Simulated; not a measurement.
Input (CCSD(T)/def2-SVPD):

Input:
```yaml
crystal:
  periodic: [false, false, false]
  atoms:
    - {symbol: Sr, position_ang: [-0.00000000, -0.00000000, -0.76713990]}
    - {symbol: Cl, position_ang: [0.00000000, 0.00000000, 1.71478330]}
basis:
  gaussian:
    orbitals: def2-SVPD
total_charge: 1
magnetization: {spin_polarized: false}
correlation: {method: ccsd_t, electrons: outside_noble_gas}
output: {forces: true}
```

Output:

```
WARN dft: RAYON_NUM_THREADS=1 ignored (pool sized by the plan → 1); use --threads N
Functional definition: HF
integrals: 0.02 GiB planned
505 factors; integrals over basis functions are off by at most 5.3e-4 eV
mean field: 0.09 GiB planned
mean field evaluation 1: about -13318.6164 eV, gradient 3.7e1 eV
mean field evaluation 2: about -13318.6300 eV, gradient 3.7e1 eV
mean field evaluation 4: about -13322.7878 eV, gradient 1.0e0 eV
mean field evaluation 8: about -13322.7973 eV, gradient 1.6e-3 eV
mean field evaluation 16: about -13322.7973 eV, gradient 8.5e-6 eV
mean field -13322.79725160 eV, -489.6037684800 hartree, gradient 8.5e-6 eV, S^2 0.000000; 0 other end points of the search recorded, 0 dependent functions left out
9 core orbitals not correlated
reference -13322.79725160 eV, -489.6037684800 hartree; 4, 4 occupied and 40, 40 virtual orbitals, 505 factors
densities: 0.10 GiB planned
second order -4.24800704 eV of doubles, -0.00000000 eV of singles
coupled cluster: 0.08 GiB planned
cycle   1  -4.47670963 eV  change   -2.3e-1 eV  update   4.0e-2
cycle   2  -4.53898826 eV  change   -6.2e-2 eV  update   1.2e-2
cycle   3  -4.55586567 eV  change   -1.7e-2 eV  update   6.2e-3
cycle   4  -4.55608352 eV  change   -2.2e-4 eV  update   1.5e-3
cycle   5  -4.55538857 eV  change    6.9e-4 eV  update   6.1e-4
cycle   6  -4.55524233 eV  change    1.5e-4 eV  update   2.0e-4
cycle   7  -4.55526289 eV  change   -2.1e-5 eV  update   6.8e-5
cycle   8  -4.55528320 eV  change   -2.0e-5 eV  update   2.4e-5
cycle   9  -4.55528497 eV  change   -1.8e-6 eV  update   7.9e-6
perturbative correction -0.11187504 eV, -0.0041113317 hartree
the calculation of the forces begins
Total energy: -13327.46441160 eV, -489.7752834466 hartree
Atom 0 at    -0.000000    -0.000000    -0.767140 Å, force    -0.000000    -0.000000    -1.219240 eV/Å
Atom 1 at     0.000000     0.000000     1.714783 Å, force     0.000000    -0.000000     1.219240 eV/Å
Dipole moment:     0.000000     0.000000    -2.164159 e Å
```
